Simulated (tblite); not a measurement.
HF2O, charge +1, singlet, geometry from GFN2-xTB; GFN1-xTB (tblite).

Input for tblite:
```
$ tblite run mol.xyz --method gfn1 --charge 1 --spin 0 --guess eeq --json tblite.json --no-restart

# file mol.xyz
4

F     -0.02102198     1.09099780    -0.29497178
O      0.15918872     0.00284033     0.49466221
F     -0.05000597    -1.09574117    -0.27308818
H     -0.63425824     0.01996772     1.15524200
```

### Question
What does tblite print? Leave out banner, timings and long lists.

### Answer

```
xTB calculator
 | screened Coulomb repulsion
 | Coulomb electrostatics
 |  * isotropic Klopman-Ohno-Mataga-Nishimoto electrostatics
 |  * onsite third-order electrostatics
 | DFT-D3(BJ) dispersion correction

halogen bonding energy    0.0000000000000E+00 Eh
repulsion energy          1.2373706889701E-02 Eh
dispersion energy        -3.4124003981250E-04 Eh
number of electrons       2.0000000000000E+01 e
integral cutoff           1.9731147476801E+01 bohr

------------------------------------------------------------
  cycle        total energy    energy error   density error
------------------------------------------------------------
      1     -14.62594038998  -1.4637973E+01   1.9997124E-01
      2     -14.64698431271  -2.1043923E-02   1.1491196E-01
      3     -14.64808046542  -1.0961527E-03   6.0079447E-02
      4     -14.64816688943  -8.6424012E-05   6.4690766E-03
      5     -14.64817609027  -9.2008360E-06   8.6980483E-04
      6     -14.64817663344  -5.4317192E-07   1.2343274E-05
------------------------------------------------------------

electronic energy        -1.4660209100288E+01 Eh
total energy             -1.4648176633438E+01 Eh

Post processing:
 | Mayer-Wiberg bond orders

[Info] JSON dump of results written to 'tblite.json'
```
